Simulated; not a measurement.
Reactions of C4H3F3, SMILES `FC=CC=C(F)F`.

Program: an electronic-structure code. Geometries: PBE0-D4/def2-TZVP. ΔE: electronic, gas phase. CBS: MP2 limit from def2 TZ/QZ plus the TZ coupled-cluster correction, frozen cores. This one scheme is used for every species. Double bonds are as drawn, so ΔE can hold a change between cis and trans. DFT in def2-TZVPP. def2 core potentials past Kr. For I outer-core shells are correlated without core-valence functions, which leaves a few kJ/mol of doubt a bond. One conformer a species, not always the lowest.

```csv
reaction,ωB97M-V (kJ/mol),PBE0-D4 (kJ/mol),HF/CBS(def2) (kJ/mol),ωB97X-V (kJ/mol)
`F/C=C\C=C(F)F` + H₂ → `C=C(F)F` + `C=CF`,-37,-28,-60,-36
`F/C=C\C=C(F)F` + NH₃ → `N/C=C\F` + `C=C(F)F`,34,38,28,33
`F/C=C\C=C(F)F` → `FC1=C(F)C(F)C1`,52,45,66,43
`F/C=C\C=C(F)F` + HI → `F/C=C\I` + `C=C(F)F`,37,43,40,38
`F/C=C\C=C(F)F` + H–F → `FC=C(F)F` + `C=CF`,95,105,82,92
```

**Question.** Give the CCSD(T)/CBS values in the same order. (Estimate.)

**Answer.** The program gave: -35, 40, 52, 33, 108 kJ/mol.

Largest T1 diagnostic: 0.013, for `F/C=C\C=C(F)F`.

Wall-clock times of runs on species here: PBE0-D4/def2-TZVP vibrational analysis (10 runs), 0.15 s to 3.1 min each. They ran on 2 to 4 threads of various AMD EPYC and Arm Neoverse processors (where recorded). Some shared hosts; development build.
